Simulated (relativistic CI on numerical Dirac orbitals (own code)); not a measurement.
**Forbidden transitions in At75+**

Calculated at this level of theory: Dirac-Coulomb-Breit CI, orbitals from a KLI potential per configuration, QED by a radiative potential, unscaled Slater integrals (own radial code, finite nucleus).

Configuration list (outside the closed core 1s2): 2s2.2p6, 2s2.2p5.3s, 2s2.2p5.3p, 2s2.2p5.3d, 2s.2p6.3s, 2s.2p6.3p, 2s.2p6.3d, 2s2.2p5.4s, 2s2.2p5.4p, 2s2.2p5.4d, 2s2.2p5.4f, 2s2.2p4.3s2, 2s2.2p4.3s.3p, 2s2.2p5.5s, 2s2.2p4.3s.3d, 2s2.2p5.5p, 2s2.2p4.3p2, 2s2.2p5.5d, 2s.2p6.4s, 2s2.2p5.5f, 2s2.2p5.5g, 2s.2p6.4p, 2s2.2p4.3p.3d, 2s.2p6.4d, 2s.2p6.4f, 2s.2p5.3s2, 2s2.2p4.3d2, 2s.2p5.3s.3p, 2s.2p5.3s.3d, 2s.2p5.3p2, 2s.2p6.5s, 2s.2p5.3p.3d, 2s.2p6.5p, 2s.2p6.5d, 2s.2p6.5f, 2s.2p6.5g. Levels of other configurations are missing.

```csv
λ vac (Å),Lower,Upper,Type,A (s⁻¹),log gf
0.5992,2s2.2p6 1S_0 [1],2s2.2p5.5f 3F_2 [133],E2,7.62e+12,-2.69
0.6368,2s2.2p6 1S_0 [1],2s.2p6.4d 1D_2 [117],E2,7.30e+12,-2.65
0.6559,2s2.2p6 1S_0 [1],2s2.2p5.4f 3F_2 [105],E2,1.07e+13,-2.46
0.6871,2s2.2p6 1S_0 [1],2s2.2p5.5f 1D_2 [83],E2,1.31e+13,-2.33
0.7620,2s2.2p6 1S_0 [1],2s2.2p5.4f 1D_2 [59],E2,1.79e+13,-2.11
0.7957,2s2.2p6 1S_0 [1],2s.2p6.3d 1D_2 [37],E2,3.13e+13,-1.83
0.8048,2s2.2p6 1S_0 [1],2s.2p6.3d 3D_2 [35],E2,1.53e+13,-2.13
0.8287,2s2.2p6 1S_0 [1],2s2.2p5.3d 3P°_2 [30],M2,1.33e+11,-4.16
0.8494,2s2.2p6 1S_0 [1],2s2.2p5.3p 3D_2 [26],E2,2.77e+12,-2.82
0.8954,2s2.2p6 1S_0 [1],2s2.2p5.3p 3D_1 [20],M1,6.77e+09,-5.61
1.0078,2s2.2p6 1S_0 [1],2s2.2p5.3d 1D°_2 [15],M2,3.98e+11,-3.52
1.0377,2s2.2p6 1S_0 [1],2s2.2p5.3p 3P_2 [8],E2,2.22e+12,-2.75
1.1075,2s2.2p6 1S_0 [1],2s2.2p5.3p 3D_2 [5],E2,2.20e+12,-2.69
1.1076,2s2.2p6 1S_0 [1],2s2.2p5.3p 3P_1 [4],M1,1.42e+11,-4.11
1.1265,2s2.2p6 1S_0 [1],2s2.2p5.3s 3P°_2 [2],M2,1.57e+10,-4.82
4.5677,2s2.2p5.3p 3P_1 [4],2s2.2p5.3p 3P_0 [21],M1,1.66e+11,-3.29
4.6397,2s2.2p5.3d 3F°_4 [14],2s2.2p5.3d 3F°_3 [31],M1,1.06e+11,-2.62
4.6558,2s2.2p5.3d 1D°_2 [15],2s2.2p5.3d 3F°_3 [31],M1,1.29e+10,-3.53
4.6605,2s2.2p5.3d 3F°_3 [11],2s2.2p5.3d 3F°_2 [28],M1,1.15e+11,-2.73
4.6619,2s2.2p5.3d 1D°_2 [15],2s2.2p5.3d 3P°_2 [30],M1,6.35e+10,-2.99
4.6745,2s2.2p5.3p 3P_1 [4],2s2.2p5.3p 3D_1 [20],M1,2.70e+10,-3.58
4.6763,2s2.2p5.3p 3D_2 [5],2s2.2p5.3p 3D_1 [20],M1,1.35e+11,-2.88
4.6765,2s2.2p5.3d 3D°_3 [16],2s2.2p5.3d 3F°_3 [31],M1,4.53e+10,-2.98
4.6801,2s2.2p5.3s 1P°_1 [3],2s2.2p5.3s 3P°_0 [18],M1,1.63e+11,-3.27
4.6826,2s2.2p5.3d 3D°_3 [16],2s2.2p5.3d 3P°_2 [30],M1,5.05e+10,-3.08
4.7424,2s2.2p5.3d 1P°_1 [17],2s2.2p5.3d 3P°_2 [30],M1,4.74e+10,-3.10
```

Terms are leading LS components. Brackets give the number of a level in order of energy, since labels repeat. The list gives strong lines, with weight on those to low levels, among the lowest 145 of 838 levels, so that lines to higher ones, which can be the strongest, are missing. Levels whose partners in the same complex of configurations lie outside the list can be far off, and so can their lines. Rates are taken at the computed energies, electric ones in the length gauge.

At this charge energies of transitions that change n are usually good to better than 1 %, and those within a shell (Δn = 0) to a few per cent.

LS names give the leading component of a level, which can be under half, so a name can repeat, a term be missing and a line seem to break the LS rules.

Run time: the calculation behind this took 3.2 s of wall time on one thread (processor not recorded).
